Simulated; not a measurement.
Ionisation ladder of rhodium, from Rh to Rh10+. Each ion is in the ground configuration listed by NIST, and IE = E(next ion) - E(this ion). Calculated with a radial shooting solver on a logarithmic mesh with Libxc functionals: Dirac Kohn-Sham, LDA (Slater exchange, Perdew-Wang correlation), spin-unpolarised, spherical densities, finite nucleus; open shells fill j = l - 1/2 first; Fermi nuclear charge, rms radius 4.4945 fm.

species      configuration  E (hartree)  IE, Delta-SCF (eV)  -e(HOMO) (eV)   HOMO  <r> HOMO (bohr)  IE, NIST (eV)       kind  error (eV)
Rh            [Kr] 4d8 5s1  -4780.33714               7.776          4.579  5s1/2             3.26          7.459       exp.      +0.317
Rh+               [Kr] 4d8  -4780.05136              19.553         13.654  4d5/2             1.56         18.080  semi-emp.      +1.473
Rh2+              [Kr] 4d7  -4779.33280              32.483         25.752  4d5/2             1.45         31.060  semi-emp.      +1.423
Rh3+              [Kr] 4d6  -4778.13908              46.857         39.452  4d5/2             1.38             42     theory      +4.857
Rh4+              [Kr] 4d5  -4776.41711              62.448         54.464  4d5/2             1.31             63     theory      -0.552
Rh5+              [Kr] 4d4  -4774.12218              79.746         71.199  4d3/2             1.25             80     theory      -0.254
Rh6+              [Kr] 4d3  -4771.19159              97.465         88.452  4d3/2             1.21             97     theory      +0.465
Rh7+              [Kr] 4d2  -4767.60981              116.07         106.63  4d3/2             1.17            115     theory        +1.0
Rh8+              [Kr] 4d1  -4763.34431              135.50         125.65  4d3/2             1.13            135     theory        +0.5
Rh9+                  [Kr]  -4758.36477              207.81         196.57  4p3/2            0.987         207.51  semi-emp.        +0.3
Rh10+    [Ar] 3d10 4s2 4p5  -4750.72797              230.63         219.13  4p3/2            0.970            228     theory        +2.6

Reference values: NIST Atomic Spectra Database (exp. = measured, semi-emp. = semi-empirical, theory = theoretical value adopted there). The ionisation energy per charge of the ion left behind rises most, in proportion, at Rh9+ ([Kr]), from 15.056 to 20.781 eV. Against the entries that are not theoretical the mean signed error is +4.3 % and the largest +8.1 %. Spin polarisation and multiplet splitting are left out, so open shells lie too high by an amount that depends on their filling.

Beside tabulated values, note that spin-unpolarised runs miss the spin-polarisation part of the exchange energy of open shells.

Timing: 12 timed runs behind this took 0.09 to 3.5 s of wall time each (median 0.11 s), on one thread (processor not recorded).
